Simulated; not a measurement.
Results of a calculation; reference values are marked as such.
The actinium ion Ac2+, configuration [Rn] 7p1 (not the ground configuration). Code: a radial shooting solver on a logarithmic mesh with Libxc functionals. Model: scalar-relativistic Kohn-Sham, PW91, spin-polarised, spherical densities, finite nucleus; open shells are filled with parallel spins first (spin-orbit coupling, left out, can overturn this in heavy ions); Fermi nuclear charge, rms radius 5.6697 fm.

Radial electron density D(r) = 4 pi r^2 rho(r):

r (bohr)  D(r) (e/bohr)    spin D(r)
0.001489          31.19  -0.00000407
0.001747          37.98  -0.00000405
0.00205           45.87  -0.00000336
0.002406          54.86  -0.00000145
0.002823          64.88   0.00000259
0.003313          75.74    0.0000102
0.003888          87.07    0.0000238
0.004563          98.34    0.0000470
0.005398          109.3    0.0000877
0.006334          118.1     0.000151
0.007433          124.2     0.000249
0.008723          127.1     0.000397
0.01024           126.4     0.000616
0.01201           122.7     0.000924
0.0141            117.4      0.00134
0.01654           113.1      0.00186
0.01941           112.6      0.00246
0.02297           119.1      0.00308
0.02695           132.3      0.00351
0.03163           149.8      0.00357
0.03711           165.7      0.00309
0.04355           173.1      0.00204
0.05111           168.2     0.000715
0.05998           153.9    -0.000179
0.07038           140.0     0.000220
0.0826            137.3      0.00229
0.09771           149.3      0.00526
0.1147            163.2      0.00663
0.1346            162.2      0.00482
0.1579            140.3      0.00113
0.1853            111.9  -0.00000691
0.2175            98.57      0.00457
0.2552            106.1       0.0113
0.2995            116.5       0.0120
0.3514            109.3      0.00461
0.4157            82.18    -0.000243
0.4878            55.40      0.00928
0.5725            40.76       0.0255
0.6718            35.91       0.0278
0.7884            31.82       0.0105
0.9252            24.66     -0.00218
1.086             17.00       0.0168
1.274             11.82       0.0587
1.495             9.067       0.0819
1.769             6.961       0.0554
2.076             4.764      0.00968
2.436             2.676      0.00898
2.858             1.256       0.0862
3.354            0.6020        0.207
3.936            0.4080        0.305
4.619            0.3317        0.313
5.421            0.2213        0.219
6.361            0.1073        0.107
7.525           0.03559       0.0356
8.831          0.008589      0.00859
10.36          0.001173      0.00117

D(r) has 4 maxima, at r = 0.00915, 0.0443, 0.123, 0.309 bohr, and minima at 0.0182, 0.0787, 0.219 bohr, inside which lie 1.85, 10.92, 30.02 electrons.

Timing: the calculation behind this took 0.31 s (wall time) on one thread (processor not recorded).
